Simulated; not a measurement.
Geometry optimisation, DFT LDA, scalar-relativistic, plane waves, PAW.

Input file:

```yaml
accuracy: low
crystal:
  lattice:
    - [6.573138, 0.0, 0.0]
    - [0.0, 6.573138, 0.0]
    - [0.0, 0.0, 6.573138]
  atoms:
    - { symbol: O, position: [0.4386234, 0.2264954, 0.827487] }
    - { symbol: H, position: [0.3996377, 0.346086, 0.7507353] }
    - { symbol: H, position: [0.4714269, 0.1268543, 0.7240067] }
    - { symbol: O, position: [0.1046411, 0.0125223, 0.0804738] }
    - { symbol: H, position: [0.0485791, 0.0928258, -0.0296217] }
    - { symbol: H, position: [0.0105903, -0.1001107, 0.0939217] }
    - { symbol: O, position: [0.2663118, 0.4320979, 0.4141863] }
    - { symbol: H, position: [0.2925173, 0.4855539, 0.2793963] }
    - { symbol: H, position: [0.2299527, 0.2913214, 0.3902568] }
    - { symbol: O, position: [0.7662058, 0.6795892, 0.3012276] }
    - { symbol: H, position: [0.8588442, 0.6873211, 0.4155559] }
    - { symbol: H, position: [0.6378565, 0.7268036, 0.3560899] }
    - { symbol: O, position: [0.605919, 0.6393017, 0.8159211] }
    - { symbol: H, position: [0.5639265, 0.7568414, 0.7376035] }
    - { symbol: H, position: [0.6909287, 0.5629763, 0.7228599] }
    - { symbol: O, position: [0.8540791, 0.2808425, 0.4307082] }
    - { symbol: H, position: [0.9832343, 0.2537104, 0.3651689] }
    - { symbol: H, position: [0.8523641, 0.188647, 0.5456415] }
    - { symbol: O, position: [0.8634987, 0.4408493, 0.9873237] }
    - { symbol: H, position: [0.9197266, 0.5416581, 0.8957343] }
    - { symbol: H, position: [0.808569, 0.3377671, 0.8974939] }
    - { symbol: O, position: [0.135553, 0.8696208, 0.4615177] }
    - { symbol: H, position: [0.1659953, 0.8505205, 0.6044199] }
    - { symbol: H, position: [0.1698699, 0.7401295, 0.400142] }
    - { symbol: Li, position: [0.5273047, 0.9238796, 0.0652839] }
    - { symbol: O, position: [0.2090215, 0.6655595, 0.8554611] }
    - { symbol: H, position: [0.0932517, 0.6650929, 0.7617418] }
basis:
  ecutwfc: 420.0
kpoints:
  mp_grid: { grid: [1, 1, 1] }
hamiltonian:
  xc: lda
scf:
  occupations: { method: fermi_dirac, width: 0.02 }
  lower_state_search: "off"
relax:
  f_tol: 0.3
  max_steps: 15
  adjacent_minimum: "off"
```

Launched with:

```bash
$ dft run input.yaml --threads 1 --pin off --max-ram 3072MiB --backend cpu --events-out ev --progress --plain --runs-dir out
```

Where does it end, and by what steps?

The run ended unconverged. Limits of this set-up: coarse k mesh, low accuracy level. After 14 steps the energy has fallen by 7.857 eV; H18 moved furthest, 1.64 Å. Joined: O1–Li25 (2.60 → 1.93 Å), O4–Li25 (2.84 → 1.85 Å), O13–Li25 (2.54 → 1.84 Å).

```csv
step,energy less start (eV),largest force component (eV/Å),accepted
0,0.0000,1.313,yes
1,-1.4128,1.612,yes
2,-2.3310,2.462,yes
3,-3.2224,1.935,yes
4,-4.0224,1.565,yes
5,-4.7278,1.328,yes
6,-5.3450,1.155,yes
7,-5.7977,2.077,yes
8,-6.1452,1.646,yes
9,-6.4795,0.853,yes
10,-6.8559,0.796,yes
11,-7.2262,0.361,yes
12,-7.5187,0.311,yes
13,-7.7208,0.514,yes
14,-7.8569,0.452,yes
```

```xyz
27
Lattice="6.5731 0.0000 0.0000 0.0000 6.5731 0.0000 0.0000 0.0000 6.5731" Properties=species:S:1:pos:R:3
O 3.274 1.790 5.729
H 2.454 2.423 5.738
H 3.526 1.699 4.788
O 1.053 -0.257 0.095
H 0.345 0.460 0.156
H 0.638 -1.145 0.027
O 1.896 3.660 2.217
H 1.846 3.680 1.242
H 1.373 2.798 2.495
O 4.659 5.090 1.729
H 5.355 5.233 2.423
H 3.930 4.612 2.176
O 3.135 5.076 5.266
H 2.396 4.375 5.396
H 3.984 4.608 5.202
O 6.923 1.706 2.839
H 6.428 1.791 1.968
H 7.048 0.731 3.009
O 6.101 1.912 6.907
H 6.749 2.584 6.432
H 5.183 2.037 6.564
O 0.375 5.524 3.313
H 0.584 5.383 4.259
H 0.995 4.864 2.839
Li 2.851 6.568 -0.277
O 1.235 3.361 5.681
H 0.907 3.080 4.802
```

The run took 18 s on 1 thread of Arm Neoverse V2 (shared host), peak memory 0.32 GiB.
